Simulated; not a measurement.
Alkyl boronic acid: binding per atom (eV) at several levels, gas phase, relaxed structures. Binding counts from free atoms in the multiplicity of their measured ground term, without zero-point energy. The structures are stationary points that may keep the symmetry of their start.

```csv
species,state,geometry,HF/6-31G,PBE-D4/def2-SVP,r2SCAN-D4/def2-TZVP,B3LYP-D4/6-31G,PBE0-D4/def2-SVP,PBE0-D4/def2-TZVP
CCCCCCCCCCB(O)O,singlet,PBE-D4/def2-SVP,3.06,4.38,4.26,4.17,4.33,4.28
CCCCCCCCCCCCCCB(O)O,singlet,r2SCAN-D4/def2-SVP,3.07,4.38,4.26,4.18,4.33,4.28
```

Question: Estimate the rows for CCCCCCCCB(O)O (singlet, PBE0-D4/def2-SVP geometry).

Answer: 
| species | state | geometry | HF/6-31G | PBE-D4/def2-SVP | r2SCAN-D4/def2-TZVP | B3LYP-D4/6-31G | PBE0-D4/def2-SVP | PBE0-D4/def2-TZVP |
| --- | --- | --- | --- | --- | --- | --- | --- | --- |
| CCCCCCCCB(O)O | singlet | PBE0-D4/def2-SVP | 3.05 | 4.38 | 4.26 | 4.17 | 4.33 | 4.28 |

Time and hardware: 30 timed runs behind this needed 1.7 s to 3.3 min of wall time each (median 15 s), on 2 to 4 threads of various AMD EPYC and Arm Neoverse processors, plus one NVIDIA H100 GPU for 10 of the runs. Shared hosts and GPUs; development build.
